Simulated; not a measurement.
An input meant for TeO2F2 (charge 0, singlet; scaled by 1.05).

```yaml
crystal:
  periodic: [false, false, false]
  atoms:
    - {symbol: Te, position_ang: [0.196824, -0.000723, 0.137461]}
    - {symbol: O, position_ang: [-0.143857, -0.020922, 2.001887]}
    - {symbol: O, position_ang: [1.830160, 0.015043, -0.824058]}
    - {symbol: F, position_ang: [-0.946781, 1.452738, -0.642850]}
    - {symbol: F, position_ang: [-0.936347, -1.446136, -0.672450]}
basis:
  gaussian: {orbitals: def2-SVP, fitting: {mean_field: def2-universal-jkfit}}
magnetization: {spin_polarized: true, initial_magnetization: 0}
hamiltonian: {xc: {name: HF}}
correlation: {method: mp2, frozen_orbitals: {Te: 0}}
scf: {omitted_lower_state_checks: [starts]}
output: {forces: true}
```

```sh
$ dft run in.yaml --threads 4 --pin off --events-out ev --progress --plain --max-ram 3916MiB
```

Shortened log:

```
Functional definition: HF
Error: "frozen_orbitals" has no count for O
```

(1) What is wrong with this run?

Results:

(1) Frozen orbitals are typed for one element alone, and the program wants a count for each (the count typed has to fit that element's core, too). The program refused the input.

Time and hardware: the calculation behind this (5 atoms in its input) lasted 0.05 s of wall time on 4 threads of Arm Neoverse V2. The host was shared, and the program was a development build.
